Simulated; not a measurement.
Lr99+, 4 electrons, occupied as [He] 2s2.

All-electron calculation, Dirac Kohn-Sham, exchange-only B88, spin-unpolarised, spherical densities, finite nucleus; Fermi nuclear charge, rms radius 5.95 fm (estimated from 0.836 A^(1/3) + 0.57 fm). Program: a radial shooting solver on a logarithmic mesh with Libxc functionals.

Energy parts (eV):
| part | energy |
|---|---|
| total | -431579.28 |
| kinetic | 651029.17 |
| electron-nucleus | -1088399.02 |
| Hartree | 9009.63 |
| exchange | -3219.06 |

Orbitals (lengths in bohr, moments of r in powers of bohr; <r^-3> diverges for s and p1/2; r(max) is where P^2 peaks; r(90%) holds 90 % of the orbital's charge):
orbital  occ.  eigenvalue (eV)  r(90%)  <r^-3>    r(max)  small-component weight
1s1/2       2        -168603.4  0.0214       -  0.006482                1.67e-01
2s1/2       2        -43108.01  0.0726       -   0.03959                4.28e-02
2p1/2       0        -42784.77  0.0615       -   0.02686                4.28e-02
2p3/2       0        -35292.77  0.0758   59690   0.03684                3.51e-02
3s1/2       0        -18054.32   0.163       -    0.1062                1.79e-02

The highest occupied level is 2s1/2 at -43108 eV. The electron density at the nucleus is 1.468e+07 e/bohr^3. The density falls to 0.001 e/bohr^3 at r = 0.20 bohr. For comparison, the ionisation energy in NIST's Atomic Spectra Database is 43200 eV (theoretical). In exact Kohn-Sham theory the highest level is minus the ionisation energy, but local and semilocal functionals leave it too shallow, through self-interaction and a potential that decays too fast; potentials with the right tail come closer.

Time and hardware: the run behind this took 0.02 s (wall time) on one thread of Arm Neoverse V2. The host was shared, so the time is rough.
